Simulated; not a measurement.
A set of 12 reactions (ligand exchange), with CCSD(T)/CBS values in kJ/mol:

```tsv
reaction	ΔE
`OC[SiH2][SiH3]` + `OCF` → `FCO[SiH2][SiH3]` + CH₃OH	-94.4
`CB[SiH2]CC` + `O[SiH3]` → `CC[SiH2]O[SiH3]` + `BC`	-132.9
`[SiH3]C1=C(Cl)B1` + `C[O][Ga]([OH])[SH]` → `C[O][Ga]([SH])[O][SiH3]` + `ClC1=CB1`	-79.6
`OC#C[SiH3]` + `[OH][Al]([OH])[F]` → `[OH][Al]([F])[O][SiH3]` + `C#CO`	-63.0
`[CH3][GeH2][O]C=S` + H–F → `[CH3][GeH2][F]` + `OC=S`	-20.0
`NB([SiH3])CF` + `NC(O)O` → `NC(O)O[SiH3]` + `NBCF`	-98.5
`N[SiH2]C[SiH](N)Cl` + `N[SiH](F)S` → `N[SiH2]S[SiH](N)F` + `C[SiH](N)Cl`	-57.0
`[CH3][AlH][SiH3]` + NH₃ → `[NH2][AlH][SiH3]` + CH₄	-108.0
`BN[SiH2]OC` + `[SH][GeH3]` → `CO[SiH2][S][GeH3]` + `BN`	-19.6
`[OH][Al]([F])[CH2][SiH3]` + NH₃ → `[NH2][Al]([OH])[F]` + `C[SiH3]`	-68.2
`[CH3][GaH][NH]CF` + `OCO` → `[CH3][GaH][O]CO` + `NCF`	-23.6
`O[SiH2][O][GeH2][OH]` + `SS` → `[OH][GeH2][S]S` + `O[SiH2]O`	-1.1
```

Isolated molecules relaxed with PBE0-D4/def2-TZVP; ΔE leaves out vibrations. CBS: MP2 limit from def2 TZ/QZ plus the TZ coupled-cluster correction, frozen cores. This one scheme is used for every species. Functionals use def2-TZVPP. B3LYP here is the variant with VWN-RPA as its local correlation; programs differ in this. For Ga, Ge outer-core shells are correlated without core-valence functions, which leaves a few kJ/mol of doubt a bond. Scalar relativity is left out up to krypton. One conformer a species, not always the lowest. Close contacts that the SMILES don't draw, and that count in the energies: O···Ga 2.20 Å in `[CH3][GaH][O]CO`.

Task: Give the mean, mean absolute and largest difference (level minus CCSD(T)/CBS, kJ/mol) for: PBE-D4, r2SCAN-D4, ωB97M-V, B2PLYP, PBE, PBE0, B3LYP, HF/def2-TZVPP, CCSD(T)/def2-TZVPP, HF/def2-QZVPP, SCS-MP2/def2-QZVPP, HF/CBS(def2), MP2/CBS(def2), CCSD/CBS(def2). (Best estimate.)

Result: The calculation gave: 
```csv
level,mean,mean absolute,largest
PBE-D4,6.1,11.5,23.5
r2SCAN-D4,-1.0,4.5,-10.3
ωB97M-V,-1.3,2.2,-10.0
B2PLYP,-2.3,3.7,-8.9
PBE,6.3,11.7,24.5
PBE0,3.5,7.5,14.9
B3LYP,-1.4,3.7,-15.7
HF/def2-TZVPP,-10.0,16.3,-28.1
CCSD(T)/def2-TZVPP,0.3,1.8,-6.1
HF/def2-QZVPP,-10.5,17.5,-30.5
SCS-MP2/def2-QZVPP,-3.5,4.9,-11.4
HF/CBS(def2),-10.6,17.7,-30.9
MP2/CBS(def2),-2.0,3.4,-7.2
CCSD/CBS(def2),-1.2,2.6,-3.9
```

The largest T1 diagnostic in the set is 0.018, for `OC=S` (customary mark 0.02).

CCSD(T)/CBS is a level of theory with its own doubt, and the functionals carry their triple-zeta basis error, so these figures describe this set and don't rank the functionals.

Wall-clock times of runs on species here (2 to 16 atoms): PBE-D4/def2-TZVPP single point (47 runs), 0.2 to 8 s each on 2 to 4 threads, plus one NVIDIA H100 GPU for 5 of the runs; B97M-V/def2-TZVPP single point (30 runs), 0.45 to 22 s each on 2 to 4 threads; CCSD(T)/def2-TZVPP single point (47 runs), 0.25 s to 8.6 min each on 2 to 4 threads, plus one NVIDIA H100 GPU for 8 of the runs; PBE0-D4/def2-TZVP vibrational analysis (30 runs), 1.2 s to 7.6 min each on 2 to 4 threads, plus one NVIDIA H100 GPU for one of the runs. They ran on various AMD EPYC, Arm Neoverse and Intel Xeon processors (where recorded). Some hosts and some GPUs were shared, and the program was a development build.
